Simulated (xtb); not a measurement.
H4Al, charge -1, singlet, geometry from GFN2-xTB (such geometries of metal compounds can be far from the true shape). Base run: GFN1-xTB (xtb).

The xtb input:
```
$ xtb mol.xyz --gfn 1 --chrg -1 --uhf 0 --json

# file mol.xyz
5

Al     0.00000000     0.00000000     0.00000000
H      1.18926445    -0.20785140     1.09178746
H     -1.18488180     0.90443151     0.65391954
H     -0.59986665    -1.45031671    -0.43161723
H      0.59548400     0.75373660    -1.31408978
```

The base run was repeated with changes; each row names its change, and settings that it needs were set with it.

```json
[
 {"change": "base", "ΔE vs base (kcal/mol)": "0.000", "SCF cycles": "6"},
 {"change": "charge = 1; multiplicity = 1", "ΔE vs base (kcal/mol)": "565.1", "SCF cycles": "10"},
 {"change": "charge = 0; multiplicity = 2", "ΔE vs base (kcal/mol)": "205.4", "SCF cycles": "9"},
 {"change": "charge = 0; multiplicity = 4", "ΔE vs base (kcal/mol)": "437.4", "SCF cycles": "7"}
]
```

All states are at the same geometry, so the differences are vertical. In GFN-xTB differences between charges lack an empirical shift and aren't ionisation energies, and spin states lack spin polarisation.
